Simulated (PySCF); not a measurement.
# What settings do to a single point of [Gd(HCOO)]2+

The sound run of [Gd(HCOO)]2+ (singlet in the valence; each metal's 4f electrons, 7 of them, lie in its core potential, out of spins and levels) uses PySCF 2.14.0, RKS BP86, Gd lcecp-1-SVP with ECP53, O def2-SVP, C def2-SVP, H def2-SVP; non-relativistic Hamiltonian with scalar-relativistic core potentials where named; density fitting; no spin-orbit coupling, grid (50, 194), threshold 1e-8 Eh and 55 cycles, at the relaxed geometry:

```xyz
5

Gd    0.0000    0.0000   -0.2857
O     1.1004    0.0000    1.5749
O    -1.1004    0.0000    1.5749
C     0.0000    0.0000    2.2676
H     0.0000    0.0000    3.3845
```

There Gd1 has a Mulliken charge of 1.86 e and the dipole about the centre of mass is 2.32 D. Each run below changes one thing and starts from free metal ions and neutral atoms unless it says otherwise; with 55 cycles, smearing, a level shift and second-order steps follow where DIIS fails, and their cycles count. Energy shifts count from the sound run. On f atoms grids over 110 angular points are at least (60, 302).

```
                                                       change    outcome  cycles  energy shift (eV)  largest force component (eV/Å)  charge on Gd1 (e)  dipole about the centre of mass (D)
                         spin (2S) set to 12, limit 58 cycles  converged      13              65.59                           31.47               0.19                                 9.48
                                              threshold 1e-05  converged       8             0.0000                            0.01               1.86                                 2.33
start from a density of up to 30 smeared cycles (not counted)  converged       8             0.0000                            0.00               1.86                                 2.32
                                               grid (99, 590)  converged      10            -0.0029                            0.02               1.86                                 2.32
```

(1) How does the run with this change end: charge changed by +4, spin kept, limit 85 cycles?

Unsound on purpose, so not properties of the compound: spin (2S) set to 12, limit 58 cycles.

Forces carry noise of the integration grid, about 0.01 to 0.03 eV/Å.

An lcecp potential fixes the number of 4f electrons, so in runs with it no electron can move into or out of that shell.

## Answers

(1) outcome not converged, cycles 85.

Timing: 7 timed runs behind this (inputs of 5 atoms; 1 unconverged or failed) lasted 3 to 16 s of wall time each (median 6.1 s), on 2 threads of Arm Neoverse V1. The hosts were shared with other jobs.
